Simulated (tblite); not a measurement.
Species: CH8OSSi2.
Structure used (GFN2-xTB), in Å, numbered top down from 1:
```xyz
13
CH8OSSi2 angstrom
C     -0.5047   -1.3326   -1.0501
Si    -1.1386   -0.0672    0.2022
O     -2.5923    0.4291   -0.3069
S      0.1149    1.6986    0.2920
Si     2.0509    0.9373    0.7688
H      0.3371   -1.8932   -0.6552
H     -0.1858   -0.8558   -1.9730
H     -1.2906   -2.0385   -1.2967
H     -1.2205   -0.5911    1.5627
H     -2.8894    1.3242   -0.1612
H      2.8412    2.1372    0.9766
H      2.5344    0.1332   -0.3479
H      1.9390    0.1194    1.9709
```

Computed with GFN2-xTB (tblite): harmonic, unscaled wavenumbers at the GFN2-xTB geometry, gas phase. The method is semi-empirical: single wavenumbers can be off by several per cent or more. Modes of hydrogen on silicon can be 10 to 20 % off. One conformer, not necessarily the lowest.

Harmonic wavenumbers (cm⁻¹): 31.8, 77.6, 99.9, 108.5, 155.8, 174.5, 236.1, 262.7, 453.2, 523.6, 532.6, 569.5, 648.5, 672.0, 747.9, 757.0, 765.6, 783.1, 798.3, 830.2, 841.0, 931.5, 1371.3, 1475.8, 1478.4, 2265.8, 2293.7, 2306.3, 2366.0, 3033.8, 3043.9, 3057.0, 3652.3.

A = 4170, B = 1422, C = 1150 MHz; mass 123.983 u (most abundant isotopes); point group C1, symmetry number 1.

**Question.** What is the zero-point energy?

**Answer.** ½Σν̃ = 18673 cm⁻¹ = 53.39 kcal/mol.

**Question.** Give the ideal-gas entropy at 400 K and 1 bar in the rigid-rotor, harmonic-oscillator model (classical rotation).

**Answer.** Translation 41.84, rotation 29.12, vibration 38.66: S = 109.6 cal/(mol K).

**Question.** And Cp and H(400 K) − H(0)?

**Answer.** Cp = 41.24 cal/(mol K), of which vibrations give 33.29 (their classical limit is 33 R = 65.6); H(400 K) − H(0) = 10.71 kcal/mol without the zero-point energy, 7.53 from vibrations.

**Question.** Blend soft modes into free rotors: weight 1/[1 + (100 cm⁻¹/ν̃)⁴] for the oscillator and the rest for a rotor with moment μB/(μ + B), μ = h/(8π²ν), B = 10⁻⁴⁴ kg m². What vibrational entropy results?

**Answer.** 34.96 cal/(mol K) in place of 38.66, which changes −T·S at 400 K by +1.48 kcal/mol.

**Question.** Which modes carry the vibrational entropy at 400 K?

**Answer.** 31.8 cm⁻¹: 6.30; 77.6 cm⁻¹: 4.53; 99.9 cm⁻¹: 4.03; 108.5 cm⁻¹: 3.87; 155.8 cm⁻¹: 3.16; 174.5 cm⁻¹: 2.95 cal/(mol K); the other 27 give 13.82 together.

**Question.** What must be added to the electronic energy to get the Gibbs energy at 400 K and 1 bar?

**Answer.** ZPE + [H(400 K) − H(0)] − T·S = 53.39 + 10.71 − 43.85 = 20.25 kcal/mol.

Hindered rotation and anharmonicity are outside this model. Other conformers, if any are populated, would add a mixing term that is left out. The structure is chiral; the term R ln 2 for an equal mix with its mirror image is left out.

Hardware: Arm Neoverse N1, one thread, on a shared host. Cost: 0.7 s of wall time. This covers the Hessian and the dipole derivatives.
